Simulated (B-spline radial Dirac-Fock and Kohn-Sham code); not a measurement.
**Photoelectron lines of Sg⁵⁺ at 1770 eV**

System: the Sg⁵⁺ ion in the configuration [Rn] 5f14 6d1 (predicted ground configuration).

Method: a relativistic central-field model (Hartree-Slater potential of the initial state, Latter tail, multipole expansion of the photon field, Dirac-Fock thresholds). Computed with an atomic code on a B-spline grid. The asymmetry parameter β is from the dipole term alone. Kinetic energies are from the vacuum level. Open shells are spread statistically over j, without multiplet splitting.

```
subshell  electrons  binding (eV)  kinetic (eV)  σ (kb)      β
   4p3/2          4        1752.8         17.19     106  -0.56
   4d3/2          4        1403.3         366.7     152   0.00
   4d5/2          6        1312.7         457.3     243   0.53
   4f5/2          6         851.7         918.3     397   0.76
   4f7/2          8         826.4         943.6     506   0.81
      5s          2         665.8        1104.2    9.43   0.95
   5p1/2          2         567.8        1202.2    6.75   0.80
   5p3/2          4         425.8        1344.2    36.2   0.98
   5d3/2          4         281.7        1488.3    40.5   0.82
   5d5/2          6         260.7        1509.3    60.5   1.23
   5f5/2          6         93.97        1676.0    47.9   1.06
   5f7/2          8         90.36        1679.6    60.0   1.08
      6s          2         157.2        1612.8    2.35   1.08
   6p1/2          2         122.5        1647.5    1.59   1.04
   6p3/2          4         94.72        1675.3    6.75   1.10
   6d3/2        0.4         58.17        1711.8   0.501   0.92
   6d5/2        0.6         56.32        1713.7   0.728   1.30
```

Branching ratios of the spin-orbit partners (statistical value in brackets): 4d 1.60 (1.50), 4f 1.27 (1.33), 5p 5.36 (2.00), 5d 1.49 (1.50), 5f 1.25 (1.33), 6p 4.23 (2.00), 6d 1.45 (1.50).

Run: 12 s of CPU time on 1 thread of Neoverse-N1 (shared host), peak memory 0.46 GiB.
